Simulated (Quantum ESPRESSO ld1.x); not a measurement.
The numbers below are computed, except where a source is named.
I+, configuration [Kr] 4d10 5s2 5p4. Code: ld1.x of Quantum ESPRESSO 7.5. Model: Dirac Kohn-Sham, PBEsol, spin-unpolarised, spherical densities, point nucleus; open shells fill j = l - 1/2 first.

Normalised radial functions P(r) = r R(r) (large component), r in bohr:

```
   r/bohr * 4d3/2, o 5s1/2 (the largest magnitude, 1.15, reaches the edge; | marks zero, & curves that meet)
 0.004542                             * o
 0.006997                             * o
  0.01078                             *  o
  0.01647                             *  o
  0.02537                             |*o
  0.03876                            o| *
  0.05971                         o   |   *
  0.09124                         o   |       *
   0.1405                             |o           *
   0.2165                             |      o      *
   0.3308                             | o*
   0.5095            *       o        |
   0.7786  *                     o    |
    1.199          *                  |            o
    1.833                      *      |                  o
    2.823                            *|         o
    4.348                             * o
    6.644                             &
```

4d3/2: eigenvalue -60.524 eV, 1 radial node at r = 0.351 bohr, <r> = 0.914 bohr, 90 % of the charge inside 1.39 bohr. 5s1/2: eigenvalue -26.161 eV, 4 radial nodes at r = 0.0338, 0.134, 0.359, 0.882 bohr, <r> = 1.92 bohr, 90 % of the charge inside 2.79 bohr.

The calculation behind this took 1.5 s of wall time on one thread (processor not recorded).
